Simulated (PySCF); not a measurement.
A GIAO shielding run with PySCF 2.14 (density fitting, non-relativistic, gas phase) on `c1ccc([N+](=O)[O-])s1`, C4H3NO2S:

```
$ OMP_NUM_THREADS=1 python probes_run.py task.json out

{"job": {"kind": "nmr", "xc": "PBE0", "basis": "cc-pVDZ", "pop": true}, "charge": 0, "multiplicity": 1}
O      2.430500     1.472700    -0.798050
N      2.008951     0.348766    -0.613439
O      2.636455    -0.678257    -0.746519
C      0.637608     0.233759    -0.202979
C     -0.035664    -0.927925     0.078101
C     -1.375120    -0.658876     0.449459
C     -1.662094     0.686563     0.431699
S     -0.322376     1.649391    -0.025158
H      0.435922    -1.907731     0.013260
H     -2.102885    -1.424631     0.718947
H     -2.611415     1.165703     0.670347
```

Hardware: 1 thread of an Arm Neoverse V1, shared host. The job also computes population analyses, field gradients, ring-centre shieldings.

Question: How large is the calculation?

Answer: 66 electrons, 131 basis functions and 771 auxiliary functions.

Question: How long does it take, and how much memory does it need?

Answer: 13 s of wall time, with 15 SCF cycles and 5 response iterations; peak memory 0.73 GiB. Times on a shared host scatter by some tens of per cent.

Question: And these other runs on the same molecule and hardware: GIAO shielding at PBE0/IGLO-III; GIAO shielding at PBE0/aug-cc-pVDZ; GIAO shielding at PBE0/cc-pVTZ; GIAO shielding at PBE0/def2-SVP; GIAO shielding at PBE0/def2-TZVP?

Answer: PBE0/IGLO-III: 319 functions, 47 s; PBE0/aug-cc-pVDZ: 215 functions, 28 s; PBE0/cc-pVTZ: 286 functions, 43 s; PBE0/def2-SVP: 131 functions, 12 s; PBE0/def2-TZVP: 272 functions, 38 s.
